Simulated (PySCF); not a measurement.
Heteronuclear NMR

Atom-mapped SMILES (the numbers label the heavy atoms): `[N:1]#[C:2][CH2:3][O:4][CH2:5][CH2:6][OH:7]`; H(Xn) means a hydrogen on atom n.

[PySCF 2.14.0 with density-fitted response routines: GFN2-xTB structure; NMR shieldings at PBE0/pcSseg-1/GIAO; single conformer; no solvent model; fast rotation and ring inversion assumed for equivalent nuclei; relativity neglected]

Task: Where does 15N resonate?

Result: 
```tsv
atoms	environment	σ (ppm)	δ (ppm)
N1	nitrile nitrogen	-45.8	-105.8
```

Shieldings were converted by a linear fit to measured shifts: 15N: δ = -148.07 − 0.921σ (rms 6.3 ppm, 71 shifts vs CH3NO2, solution or neat liquid). A few per cent of atoms miss by over 2 rms, more outside the fitted compound classes.

On a 400 MHz spectrometer 15N resonates near 40.5 MHz, so 1 ppm is 40.5 Hz.

Task: What are the 17O shifts?

Result: 
| atoms | environment | σ (ppm) | δ (ppm) |
| --- | --- | --- | --- |
| O4 | ether oxygen | 305.7 | -11.8 |
| O7 | alcohol oxygen | 306.1 | -12.2 |

Shieldings were converted by a linear fit to measured shifts: 17O (scatter 10.7 ppm rms, 12.2 ppm with the 3 outliers that the fit left out vs liquid water, solution or neat liquid). Occasional misses reach two or three times the rms, and more in compound classes unlike the fitted ones.

On a 500 MHz spectrometer 17O resonates near 67.8 MHz, so 1 ppm is 67.8 Hz.

Run time: the PBE0/pcSseg-1 NMR shielding run behind this (14 atoms in its input) needed 36 s on one thread of Arm Neoverse N1, with a peak memory of 0.72 GiB. The host was shared with other jobs, which can slow a run.
